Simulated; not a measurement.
Isolated molecules relaxed with PBE0-D4/def2-TZVP; ΔE leaves out vibrations. CBS: MP2 limit from def2 TZ/QZ plus the TZ coupled-cluster correction, frozen cores. DFT in def2-TZVPP. B3LYP here is the variant with VWN-RPA as its local correlation; programs differ in this. Elements past krypton have def2 core potentials. For W outer-core shells are correlated without core-valence functions, which leaves a few kJ/mol of doubt a bond. Each species was taken in one conformer, which may not be the lowest.

Consider the substitution at a C–N bond: `CN1C[SiH]1O` + `[NH2][W](=[O])(=[O])[OH]` → `C[O][W]([NH2])(=[O])=[O]` + `O[SiH]1CN1`.

`CN1C[SiH]1O`:

Cartesian coordinates in Å:
```
C 0.022 1.734 0.109
N 0.073 0.309 0.204
C 0.899 -0.549 -0.694
Si -0.697 -1.159 -0.040
O -0.954 -2.193 1.198
H -0.152 2.078 -0.921
H 0.959 2.186 0.456
H -0.786 2.119 0.735
H 1.883 -0.821 -0.308
H 0.945 -0.226 -1.740
H -1.876 -1.311 -0.915
H -0.317 -2.167 1.915
```

`[NH2][W](=[O])(=[O])[OH]`:

Cartesian coordinates in Å:
```
N 1.069 0.981 -0.010
W -0.577 -0.037 0.097
O -1.462 0.242 -1.336
O -1.435 0.497 1.473
O -0.220 -1.884 0.286
H 1.481 1.286 -0.879
H 1.488 1.444 0.782
H -0.344 -2.529 -0.413
```

`C[O][W]([NH2])(=[O])=[O]`:

Cartesian coordinates in Å:
```
C 0.608 -1.697 -1.220
O 0.234 -0.855 -0.159
W -0.007 0.963 0.189
N -1.010 1.193 1.837
O 1.514 1.726 0.358
O -0.875 1.672 -1.102
H 1.683 -1.618 -1.405
H 0.065 -1.435 -2.133
H 0.370 -2.728 -0.946
H -0.577 1.424 2.719
H -2.005 1.354 1.862
```

`O[SiH]1CN1`:

```xyz
9

O     1.594   -1.260    0.562
Si    0.285   -0.698   -0.235
C    -0.965    0.486    0.363
N     0.143    0.959   -0.548
H     2.022   -0.652    1.167
H    -0.063   -1.736   -1.222
H    -0.961    0.956    1.345
H    -1.966    0.443   -0.069
H    -0.090    1.502   -1.363
```

| species | B3LYP energy (Eh) |
| --- | --- |
| `CN1C[SiH]1O` | -500.02902 |
| `[NH2][W](=[O])(=[O])[OH]` | -349.68169 |
| `C[O][W]([NH2])(=[O])=[O]` | -388.99586 |
| `O[SiH]1CN1` | -460.70764 |

(1) Work out ΔE.

Largest T1 diagnostic among the species: 0.022, so the coupled-cluster value is less sure than usual.

Results:

(1) ΔE = (-388.99586) + (-460.70764) − (-500.02902) − (-349.68169) = 0.00721 Eh = +18.9 kJ/mol. CCSD(T)/CBS gives +23.0 kJ/mol.

In def2-TZVPP, CCSD(T) changes the Hartree–Fock value by +6.5 kJ/mol (the triples alone add −0.0 kJ/mol) and MP2 changes it by +10.4 kJ/mol. Leaving LDA and LC-ωPBE aside and taking each functional with its dispersion term where it has one, the values, not all of them listed here, spread over 6.7 kJ/mol, from BHLYP-D4 to revPBE-D4. LDA lies +4.9 kJ/mol from PBE without D4.

Wall-clock times of runs on species here (8 to 12 atoms): revPBE-D4/def2-TZVPP single point (4 runs), 1.1 to 1.9 s each; PBE-D4/def2-TZVPP single point (4 runs), 1.4 to 2.3 s each; LC-wPBE/def2-TZVPP single point (4 runs), 1.4 to 2.6 s each; BHLYP-D4/def2-TZVPP single point (4 runs), 1.6 to 2.7 s each; PBE0-D4/def2-TZVP vibrational analysis (4 runs), 79 s to 2.1 min each; CCSD(T)/def2-TZVPP single point (4 runs), 42 s to 4.2 min each. They ran on 2 to 4 threads of various Arm Neoverse and Intel Xeon processors. The hosts were shared, and the program was a development build.
